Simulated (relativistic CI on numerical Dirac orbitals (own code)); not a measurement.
Computed by Dirac-Coulomb-Breit CI, KLI orbitals optimised for each configuration, model QED, unscaled Slater integrals (own radial code, finite nucleus).

Configuration list (outside the closed core [Ar] 3d10): 4s2.4p6.4d10, 4s2.4p6.4d9.4f, 4s2.4p5.4d10.4f, 4s.4p6.4d10.4f, 4s2.4p6.4d9.5s, 4s2.4p6.4d9.5p, 4s2.4p6.4d9.5d, 4s2.4p5.4d10.5s, 4s2.4p6.4d9.5f, 4s2.4p5.4d10.5p, 4s2.4p6.4d9.5g, 4s2.4p6.4d9.6s, 4s2.4p5.4d10.5d, 4s.4p6.4d10.5s, 4s2.4p6.4d9.6p, 4s2.4p5.4d10.5f, 4s2.4p6.4d9.6d, 4p6.4d10.4f2, 4p6.4d9.4f3, 4p5.4d10.4f3, 4p6.4d9.4f2.5s, 4p6.4d9.4f2.5p, 4p6.4d9.4f2.5d. Double excitations out of closed p, d and f shells are left out; levels of such configurations are missing from the list, as are those of other unlisted configurations, and high levels can miss mixing partners. These lack a partner that the ground configuration has and come out too high: 4s2.4p5.4d10.5s, 4s2.4p6.4d9.5f, 4s2.4p5.4d10.5p, 4s2.4p6.4d9.5g, 4s2.4p6.4d9.6s.

At this charge energies of transitions that change n are usually good to better than 1 %, and those within a shell (Δn = 0) to a few per cent.

Outline of the computed level scheme of Es LIV. Lowest level of each configuration: 4s2.4p6.4d10 1S_0 at 0.00 eV; 4s2.4p6.4d9.4f 3P°_0 at 312.75 eV; 4s2.4p5.4d10.4f 3D_1 at 694.43 eV; 4s2.4p6.4d9.5s 3D_3 at 928.61 eV; 4s2.4p6.4d9.5p 3P°_2 at 1016.25 eV.

Some strong electric-dipole decays among the lowest 45 levels: 4s2.4p6.4d9.5p 1P°_1 → 4s2.4p6.4d10 1S_0 (1.2e+13 s⁻¹); 4s2.4p5.4d10.4f 3G_3 → 4s2.4p6.4d9.4f 3H°_4 (1.2e+13 s⁻¹); 4s2.4p5.4d10.4f 3G_4 → 4s2.4p6.4d9.4f 3H°_5 (1.2e+13 s⁻¹); 4s2.4p6.4d9.4f 1P°_1 → 4s2.4p6.4d10 1S_0 (1.1e+13 s⁻¹); 4s2.4p6.4d9.5p 3D°_1 → 4s2.4p6.4d10 1S_0 (9.1e+12 s⁻¹); 4s2.4p5.4d10.4f 3F_2 → 4s2.4p6.4d9.4f 3F°_2 (7.2e+12 s⁻¹); 4s2.4p5.4d10.4f 3D_3 → 4s2.4p6.4d9.4f 3F°_3 (6.6e+12 s⁻¹); 4s2.4p5.4d10.4f 3D_3 → 4s2.4p6.4d9.4f 3P°_2 (6.2e+12 s⁻¹).

LS names give the leading component of a level, which can be under half, so a name can repeat, a term be missing and a line seem to break the LS rules.

The calculation behind this took 2.6 s of wall time on one thread of Intel Xeon 6975P-C (Granite Rapids). The host was shared with other jobs, which can slow a run.
